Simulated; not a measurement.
## Molecular dynamics of ClH3Sn

Input:

```yaml
crystal:
  periodic: [false, false, false]
  atoms:
    - { symbol: Sn, position_ang: [0.000384, 0.0, -0.050385] }
    - { symbol: Cl, position_ang: [0.000125, 0.0, 2.325871] }
    - { symbol: H, position_ang: [1.644383, 0.0, -0.534344] }
    - { symbol: H, position_ang: [-0.821546, 1.423683, -0.534671] }
    - { symbol: H, position_ang: [-0.821546, -1.423683, -0.534671] }
basis:
  gaussian: { orbitals: def2-SVP }
hamiltonian:
  xc: b3lyp
  dispersion: d4
md:
  timestep: 0.5
  n_steps: 150
  ensemble: nve_milne
  temperature: 700.0
  initial_velocities: maxwell_boltzmann
  seed: 951677
  masses: [{ species: H, mass: 2.014 }]
```

Run as:

```bash
$ dft run input.yaml --threads 1 --pin off --max-ram 2048MiB --backend cpu --events-out ev --progress --plain --runs-dir out
```

It starts from a relaxed structure.

Output, in part (one step line in 2, the closing report, with atoms numbered from 0):

```
md step     0: t =     0.00 fs  T =   700.0 K  F+E_penalty+E_count = -18401.96022409 eV  E_kin = 0.271446 eV  conserved = -18401.68877810 eV  (23 SCF iters)
md step     2: t =     1.00 fs  T =   688.3 K  F+E_penalty+E_count = -18401.95566925 eV  E_kin = 0.266893 eV  conserved = -18401.68877654 eV  (25 SCF iters)
md step     4: t =     2.00 fs  T =   654.8 K  F+E_penalty+E_count = -18401.94271146 eV  E_kin = 0.253935 eV  conserved = -18401.68877681 eV  (25 SCF iters)
md step     6: t =     3.00 fs  T =   604.8 K  F+E_penalty+E_count = -18401.92331826 eV  E_kin = 0.234540 eV  conserved = -18401.68877804 eV  (25 SCF iters)
md step     8: t =     4.00 fs  T =   545.8 K  F+E_penalty+E_count = -18401.90041924 eV  E_kin = 0.211642 eV  conserved = -18401.68877683 eV  (21 SCF iters)
md step    10: t =     5.00 fs  T =   486.0 K  F+E_penalty+E_count = -18401.87722086 eV  E_kin = 0.188444 eV  conserved = -18401.68877726 eV  (20 SCF iters)
md step    12: t =     6.00 fs  T =   432.5 K  F+E_penalty+E_count = -18401.85647973 eV  E_kin = 0.167702 eV  conserved = -18401.68877770 eV  (20 SCF iters)
md step    14: t =     7.00 fs  T =   389.8 K  F+E_penalty+E_count = -18401.83992814 eV  E_kin = 0.151150 eV  conserved = -18401.68877766 eV  (20 SCF iters)
md step    16: t =     8.00 fs  T =   359.0 K  F+E_penalty+E_count = -18401.82799610 eV  E_kin = 0.139218 eV  conserved = -18401.68877776 eV  (20 SCF iters)
md step    18: t =     9.00 fs  T =   338.1 K  F+E_penalty+E_count = -18401.81987234 eV  E_kin = 0.131095 eV  conserved = -18401.68877688 eV  (20 SCF iters)
md step    20: t =    10.00 fs  T =   322.5 K  F+E_penalty+E_count = -18401.81384840 eV  E_kin = 0.125070 eV  conserved = -18401.68877793 eV  (23 SCF iters)
md step    22: t =    11.00 fs  T =   307.0 K  F+E_penalty+E_count = -18401.80781902 eV  E_kin = 0.119041 eV  conserved = -18401.68877777 eV  (25 SCF iters)
md step    24: t =    12.00 fs  T =   286.3 K  F+E_penalty+E_count = -18401.79981241 eV  E_kin = 0.111036 eV  conserved = -18401.68877620 eV  (25 SCF iters)
md step    26: t =    13.00 fs  T =   257.1 K  F+E_penalty+E_count = -18401.78846865 eV  E_kin = 0.099691 eV  conserved = -18401.68877806 eV  (25 SCF iters)
md step    28: t =    14.00 fs  T =   218.3 K  F+E_penalty+E_count = -18401.77341305 eV  E_kin = 0.084635 eV  conserved = -18401.68877783 eV  (25 SCF iters)
md step    30: t =    15.00 fs  T =   172.0 K  F+E_penalty+E_count = -18401.75547583 eV  E_kin = 0.066699 eV  conserved = -18401.68877641 eV  (25 SCF iters)
md step    32: t =    16.00 fs  T =   123.5 K  F+E_penalty+E_count = -18401.73668507 eV  E_kin = 0.047907 eV  conserved = -18401.68877806 eV  (25 SCF iters)
md step    34: t =    17.00 fs  T =    80.4 K  F+E_penalty+E_count = -18401.71995665 eV  E_kin = 0.031179 eV  conserved = -18401.68877793 eV  (20 SCF iters)
md step    36: t =    18.00 fs  T =    50.8 K  F+E_penalty+E_count = -18401.70846666 eV  E_kin = 0.019689 eV  conserved = -18401.68877739 eV  (19 SCF iters)
md step    38: t =    19.00 fs  T =    41.4 K  F+E_penalty+E_count = -18401.70481573 eV  E_kin = 0.016038 eV  conserved = -18401.68877803 eV  (17 SCF iters)
md step    40: t =    20.00 fs  T =    55.3 K  F+E_penalty+E_count = -18401.71023134 eV  E_kin = 0.021453 eV  conserved = -18401.68877793 eV  (17 SCF iters)
md step    42: t =    21.00 fs  T =    91.1 K  F+E_penalty+E_count = -18401.72410964 eV  E_kin = 0.035331 eV  conserved = -18401.68877849 eV  (20 SCF iters)
md step    44: t =    22.00 fs  T =   142.7 K  F+E_penalty+E_count = -18401.74409456 eV  E_kin = 0.055317 eV  conserved = -18401.68877742 eV  (25 SCF iters)
md step    46: t =    23.00 fs  T =   200.9 K  F+E_penalty+E_count = -18401.76669311 eV  E_kin = 0.077916 eV  conserved = -18401.68877723 eV  (25 SCF iters)
md step    48: t =    24.00 fs  T =   256.4 K  F+E_penalty+E_count = -18401.78821807 eV  E_kin = 0.099439 eV  conserved = -18401.68877868 eV  (25 SCF iters)
md step    50: t =    25.00 fs  T =   301.6 K  F+E_penalty+E_count = -18401.80573941 eV  E_kin = 0.116963 eV  conserved = -18401.68877687 eV  (25 SCF iters)
md step    52: t =    26.00 fs  T =   332.6 K  F+E_penalty+E_count = -18401.81776039 eV  E_kin = 0.128983 eV  conserved = -18401.68877702 eV  (25 SCF iters)
md step    54: t =    27.00 fs  T =   349.9 K  F+E_penalty+E_count = -18401.82444737 eV  E_kin = 0.135669 eV  conserved = -18401.68877869 eV  (25 SCF iters)
md step    56: t =    28.00 fs  T =   357.5 K  F+E_penalty+E_count = -18401.82738956 eV  E_kin = 0.138612 eV  conserved = -18401.68877710 eV  (25 SCF iters)
md step    58: t =    29.00 fs  T =   361.6 K  F+E_penalty+E_count = -18401.82899480 eV  E_kin = 0.140217 eV  conserved = -18401.68877741 eV  (25 SCF iters)
md step    60: t =    30.00 fs  T =   368.6 K  F+E_penalty+E_count = -18401.83171497 eV  E_kin = 0.142937 eV  conserved = -18401.68877822 eV  (22 SCF iters)
md step    62: t =    31.00 fs  T =   383.1 K  F+E_penalty+E_count = -18401.83733577 eV  E_kin = 0.148558 eV  conserved = -18401.68877766 eV  (20 SCF iters)
md step    64: t =    32.00 fs  T =   406.8 K  F+E_penalty+E_count = -18401.84652531 eV  E_kin = 0.157747 eV  conserved = -18401.68877787 eV  (21 SCF iters)
md step    66: t =    33.00 fs  T =   438.3 K  F+E_penalty+E_count = -18401.85873556 eV  E_kin = 0.169958 eV  conserved = -18401.68877732 eV  (21 SCF iters)
md step    68: t =    34.00 fs  T =   473.6 K  F+E_penalty+E_count = -18401.87242426 eV  E_kin = 0.183647 eV  conserved = -18401.68877770 eV  (22 SCF iters)
md step    70: t =    35.00 fs  T =   507.2 K  F+E_penalty+E_count = -18401.88547225 eV  E_kin = 0.196694 eV  conserved = -18401.68877776 eV  (27 SCF iters)
md step    72: t =    36.00 fs  T =   533.5 K  F+E_penalty+E_count = -18401.89565671 eV  E_kin = 0.206880 eV  conserved = -18401.68877639 eV  (27 SCF iters)
md step    74: t =    37.00 fs  T =   547.5 K  F+E_penalty+E_count = -18401.90108774 eV  E_kin = 0.212310 eV  conserved = -18401.68877781 eV  (25 SCF iters)
md step    76: t =    38.00 fs  T =   546.2 K  F+E_penalty+E_count = -18401.90056424 eV  E_kin = 0.211786 eV  conserved = -18401.68877785 eV  (25 SCF iters)
md step    78: t =    39.00 fs  T =   528.8 K  F+E_penalty+E_count = -18401.89382950 eV  E_kin = 0.205053 eV  conserved = -18401.68877631 eV  (25 SCF iters)
md step    80: t =    40.00 fs  T =   497.5 K  F+E_penalty+E_count = -18401.88169175 eV  E_kin = 0.192914 eV  conserved = -18401.68877793 eV  (25 SCF iters)
md step    82: t =    41.00 fs  T =   456.9 K  F+E_penalty+E_count = -18401.86595013 eV  E_kin = 0.177172 eV  conserved = -18401.68877798 eV  (26 SCF iters)
md step    84: t =    42.00 fs  T =   413.4 K  F+E_penalty+E_count = -18401.84907768 eV  E_kin = 0.160301 eV  conserved = -18401.68877692 eV  (20 SCF iters)
md step    86: t =    43.00 fs  T =   373.7 K  F+E_penalty+E_count = -18401.83367705 eV  E_kin = 0.144899 eV  conserved = -18401.68877791 eV  (20 SCF iters)
md step    88: t =    44.00 fs  T =   343.1 K  F+E_penalty+E_count = -18401.82182769 eV  E_kin = 0.133050 eV  conserved = -18401.68877776 eV  (20 SCF iters)
md step    90: t =    45.00 fs  T =   324.3 K  F+E_penalty+E_count = -18401.81453879 eV  E_kin = 0.125761 eV  conserved = -18401.68877757 eV  (20 SCF iters)
md step    92: t =    46.00 fs  T =   316.5 K  F+E_penalty+E_count = -18401.81151384 eV  E_kin = 0.122737 eV  conserved = -18401.68877728 eV  (26 SCF iters)
md step    94: t =    47.00 fs  T =   316.0 K  F+E_penalty+E_count = -18401.81132899 eV  E_kin = 0.122552 eV  conserved = -18401.68877702 eV  (25 SCF iters)
md step    96: t =    48.00 fs  T =   317.7 K  F+E_penalty+E_count = -18401.81196853 eV  E_kin = 0.123191 eV  conserved = -18401.68877786 eV  (25 SCF iters)
md step    98: t =    49.00 fs  T =   316.5 K  F+E_penalty+E_count = -18401.81152656 eV  E_kin = 0.122750 eV  conserved = -18401.68877677 eV  (25 SCF iters)
md step   100: t =    50.00 fs  T =   309.6 K  F+E_penalty+E_count = -18401.80884248 eV  E_kin = 0.120066 eV  conserved = -18401.68877670 eV  (25 SCF iters)
md step   102: t =    51.00 fs  T =   296.8 K  F+E_penalty+E_count = -18401.80387271 eV  E_kin = 0.115095 eV  conserved = -18401.68877793 eV  (25 SCF iters)
md step   104: t =    52.00 fs  T =   280.9 K  F+E_penalty+E_count = -18401.79769238 eV  E_kin = 0.108916 eV  conserved = -18401.68877682 eV  (26 SCF iters)
md step   106: t =    53.00 fs  T =   266.5 K  F+E_penalty+E_count = -18401.79213835 eV  E_kin = 0.103361 eV  conserved = -18401.68877694 eV  (26 SCF iters)
md step   108: t =    54.00 fs  T =   259.0 K  F+E_penalty+E_count = -18401.78921791 eV  E_kin = 0.100440 eV  conserved = -18401.68877788 eV  (20 SCF iters)
md step   110: t =    55.00 fs  T =   262.3 K  F+E_penalty+E_count = -18401.79048248 eV  E_kin = 0.101705 eV  conserved = -18401.68877732 eV  (20 SCF iters)
md step   112: t =    56.00 fs  T =   278.0 K  F+E_penalty+E_count = -18401.79657331 eV  E_kin = 0.107796 eV  conserved = -18401.68877746 eV  (20 SCF iters)
md step   114: t =    57.00 fs  T =   305.0 K  F+E_penalty+E_count = -18401.80706399 eV  E_kin = 0.118287 eV  conserved = -18401.68877730 eV  (20 SCF iters)
md step   116: t =    58.00 fs  T =   340.0 K  F+E_penalty+E_count = -18401.82060805 eV  E_kin = 0.131831 eV  conserved = -18401.68877747 eV  (20 SCF iters)
md step   118: t =    59.00 fs  T =   377.8 K  F+E_penalty+E_count = -18401.83528765 eV  E_kin = 0.146510 eV  conserved = -18401.68877756 eV  (25 SCF iters)
md step   120: t =    60.00 fs  T =   413.2 K  F+E_penalty+E_count = -18401.84902402 eV  E_kin = 0.160247 eV  conserved = -18401.68877653 eV  (25 SCF iters)
md step   122: t =    61.00 fs  T =   441.4 K  F+E_penalty+E_count = -18401.85994881 eV  E_kin = 0.171172 eV  conserved = -18401.68877730 eV  (25 SCF iters)
md step   124: t =    62.00 fs  T =   458.8 K  F+E_penalty+E_count = -18401.86669276 eV  E_kin = 0.177915 eV  conserved = -18401.68877743 eV  (25 SCF iters)
md step   126: t =    63.00 fs  T =   463.7 K  F+E_penalty+E_count = -18401.86859034 eV  E_kin = 0.179814 eV  conserved = -18401.68877634 eV  (25 SCF iters)
md step   128: t =    64.00 fs  T =   456.5 K  F+E_penalty+E_count = -18401.86579754 eV  E_kin = 0.177020 eV  conserved = -18401.68877744 eV  (25 SCF iters)
md step   130: t =    65.00 fs  T =   439.7 K  F+E_penalty+E_count = -18401.85928807 eV  E_kin = 0.170511 eV  conserved = -18401.68877752 eV  (25 SCF iters)
md step   132: t =    66.00 fs  T =   417.5 K  F+E_penalty+E_count = -18401.85068298 eV  E_kin = 0.161906 eV  conserved = -18401.68877703 eV  (19 SCF iters)
md step   134: t =    67.00 fs  T =   394.8 K  F+E_penalty+E_count = -18401.84188518 eV  E_kin = 0.153108 eV  conserved = -18401.68877744 eV  (20 SCF iters)
md step   136: t =    68.00 fs  T =   376.0 K  F+E_penalty+E_count = -18401.83457049 eV  E_kin = 0.145793 eV  conserved = -18401.68877749 eV  (20 SCF iters)
md step   138: t =    69.00 fs  T =   363.3 K  F+E_penalty+E_count = -18401.82967584 eV  E_kin = 0.140898 eV  conserved = -18401.68877804 eV  (20 SCF iters)
md step   140: t =    70.00 fs  T =   356.6 K  F+E_penalty+E_count = -18401.82707255 eV  E_kin = 0.138295 eV  conserved = -18401.68877743 eV  (19 SCF iters)
md step   142: t =    71.00 fs  T =   352.8 K  F+E_penalty+E_count = -18401.82557425 eV  E_kin = 0.136797 eV  conserved = -18401.68877710 eV  (25 SCF iters)
md step   144: t =    72.00 fs  T =   346.9 K  F+E_penalty+E_count = -18401.82331373 eV  E_kin = 0.134535 eV  conserved = -18401.68877848 eV  (25 SCF iters)
md step   146: t =    73.00 fs  T =   334.2 K  F+E_penalty+E_count = -18401.81837787 eV  E_kin = 0.129601 eV  conserved = -18401.68877709 eV  (25 SCF iters)
md step   148: t =    74.00 fs  T =   311.3 K  F+E_penalty+E_count = -18401.80949703 eV  E_kin = 0.120720 eV  conserved = -18401.68877677 eV  (25 SCF iters)
md step   150: t =    75.00 fs  T =   278.0 K  F+E_penalty+E_count = -18401.79656360 eV  E_kin = 0.107785 eV  conserved = -18401.68877843 eV  (22 SCF iters)
Total energy: -18401.79679275 eV, -676.2535589477 hartree
Atom 0 at     0.010905    -0.004083    -0.047457 Å, force    -0.684371    -0.169215     0.097904 eV/Å
Atom 1 at    -0.017220     0.008016     2.292046 Å, force     0.319265    -0.110179     0.791050 eV/Å
Atom 2 at     1.604180     0.082054    -0.632271 Å, force     0.080352    -0.116524    -0.086764 eV/Å
Atom 3 at    -0.922668     1.395229    -0.214720 Å, force    -0.063033     0.354689    -0.492175 eV/Å
Atom 4 at    -0.995035    -1.377735    -0.333907 Å, force     0.347787     0.041228    -0.310015 eV/Å
Dipole moment:     0.087351    -0.024816    -0.594359 e Å
```

The run went to its last step. The conserved energy stayed within 0.00041 meV per atom of its start (net change 0 meV per atom), so the integration is sound. Over the second half the temperature averaged 0.53 of the 700 K drawn at the start: a run that starts near a minimum puts about half its kinetic energy into the potential. A run of 0.075 ps of so small a system gives no equilibrium averages.

The same pairs are bonded in the first frame and the last. Pairs count as bonded within 1.25 times the sum of covalent radii (0.12 Å more for H–H).

Last frame:

```xyz
5
Properties=species:S:1:pos:R:3
Sn 0.011 -0.004 -0.048
Cl -0.017 0.008 2.292
H 1.604 0.082 -0.632
H -0.923 1.395 -0.215
H -0.995 -1.378 -0.334
```

The run took 4.5 min on 1 thread of Arm Neoverse V1, on a shared host, peak memory 0.11 GiB.
